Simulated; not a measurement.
Geometry optimisation, DFT PBEsol, scalar-relativistic, plane waves, PAW.

The input (input.yaml):

```yaml
crystal:
  lattice:
    - [5.727565, 0.0, 0.0]
    - [4.295674, 7.440325, 0.0]
    - [0.0, 0.0, 19.014806]
  atoms:
    - { symbol: Al, position: [0.0, 0.0, 0.0525906] }
    - { symbol: Al, position: [0.5, 0.0, 0.0525906] }
    - { symbol: Al, position: [0.0, 0.3333333, 0.0525906] }
    - { symbol: Al, position: [0.5, 0.3333333, 0.0525906] }
    - { symbol: Al, position: [0.0, 0.6666667, 0.0525906] }
    - { symbol: Al, position: [0.5, 0.6666667, 0.0525906] }
    - { symbol: Al, position: [0.1666667, 0.1111111, 0.1755615] }
    - { symbol: Al, position: [0.6666667, 0.1111111, 0.1755615] }
    - { symbol: Al, position: [0.1666667, 0.4444444, 0.1755615] }
    - { symbol: Al, position: [0.6666667, 0.4444444, 0.1755615] }
    - { symbol: Al, position: [0.1666667, 0.7777778, 0.1755615] }
    - { symbol: Al, position: [0.6666667, 0.7777778, 0.1755615] }
    - { symbol: Al, position: [-0.1666667, 0.2222222, 0.2985325] }
    - { symbol: Al, position: [0.3333333, 0.2222222, 0.2985325] }
    - { symbol: Al, position: [-0.1666667, 0.5555556, 0.2985325] }
    - { symbol: Al, position: [0.3333333, 0.5555556, 0.2985325] }
    - { symbol: Al, position: [-0.1666667, 0.8888889, 0.2985325] }
    - { symbol: Al, position: [0.3333333, 0.8888889, 0.2985325] }
    - { symbol: Al, position: [0.0, 0.0, 0.4215034] }
    - { symbol: Al, position: [0.5, 0.0, 0.4215034] }
    - { symbol: Al, position: [0.0, 0.3333333, 0.4215034] }
    - { symbol: Al, position: [0.5, 0.3333333, 0.4215034] }
    - { symbol: Al, position: [0.0, 0.6666667, 0.4215034] }
    - { symbol: Al, position: [0.5, 0.6666667, 0.4215034] }
    - { symbol: Ni, position: [0.2404044, 0.1733188, 0.5314178], spin: 0.8 }
magnetization:
  spin_polarized: true
basis:
  ecutwfc: 420.0
kpoints:
  mp_grid: { grid: [4, 3, 1] }
hamiltonian:
  xc: pbesol
scf:
  occupations: { method: gaussian, width: 0.05 }
  lower_state_search: "off"
relax:
  f_tol: 0.03
  max_steps: 60
  adjacent_minimum: "off"
  constraints: [{ sites: [0, 1, 2, 3, 4, 5] }]
```

Launched with:

```bash
$ dft run input.yaml --threads 4 --pin off --max-ram 10240MiB --backend cpu --events-out ev --progress --plain --runs-dir out
```

Question: Where does it end, and by what steps?

Answer: It converged. The force dipped under the threshold on the way, but the program's further checks kept it going. Limits of this set-up: coarse k mesh, thin slab, slab without dipole correction, a typed lattice constant that wasn't relaxed here. After 7 steps the energy has fallen by 1.264 eV; Ni25 moved furthest, 0.87 Å. Joined: Al19–Ni25 (3.25 → 2.48 Å), Al22–Ni25 (3.24 → 2.41 Å).

```json
{"step": "0", "energy less start (eV)": "0.0000", "largest force component (eV/Å)": "2.532", "accepted": "yes"}
{"step": "1", "energy less start (eV)": "-0.5173", "largest force component (eV/Å)": "1.779", "accepted": "yes"}
{"step": "2", "energy less start (eV)": "-0.8148", "largest force component (eV/Å)": "0.580", "accepted": "yes"}
{"step": "3", "energy less start (eV)": "-1.0721", "largest force component (eV/Å)": "0.264", "accepted": "yes"}
{"step": "4", "energy less start (eV)": "-1.2329", "largest force component (eV/Å)": "0.153", "accepted": "yes"}
{"step": "5", "energy less start (eV)": "-1.2549", "largest force component (eV/Å)": "0.114", "accepted": "yes"}
{"step": "6", "energy less start (eV)": "-1.2643", "largest force component (eV/Å)": "0.027", "accepted": "yes"}
{"step": "7", "energy less start (eV)": "-1.2643", "largest force component (eV/Å)": "0.027", "accepted": "yes"}
```

```xyz
25
Lattice="5.7276 0.0000 0.0000 4.2957 7.4403 0.0000 0.0000 0.0000 19.0148" Properties=species:S:1:pos:R:3
Al 0.000 0.000 1.000
Al 2.864 0.000 1.000
Al 1.432 2.480 1.000
Al 4.296 2.480 1.000
Al 2.864 4.960 1.000
Al 5.728 4.960 1.000
Al 1.433 0.829 3.354
Al 4.299 0.830 3.340
Al 2.853 3.300 3.326
Al 5.723 3.291 3.327
Al 4.322 5.782 3.316
Al 7.163 5.801 3.318
Al -0.070 1.641 5.708
Al 2.820 1.673 5.655
Al 1.384 4.159 5.563
Al 4.249 4.118 5.614
Al 2.904 6.612 5.558
Al 5.713 6.660 5.639
Al 0.329 0.184 8.245
Al 3.135 -0.148 7.864
Al 1.176 2.770 7.875
Al 4.109 2.457 8.144
Al 2.898 4.958 7.885
Al 5.635 5.070 7.905
Ni 2.256 1.375 9.248
```

Whether the end is a true minimum wasn't checked by a vibrational analysis.

Time of the run: 110 s on 4 threads of Intel(R) Xeon(R) Platinum 8488C (Sapphire Rapids), with other jobs on the host, peak memory 1.9 GiB.
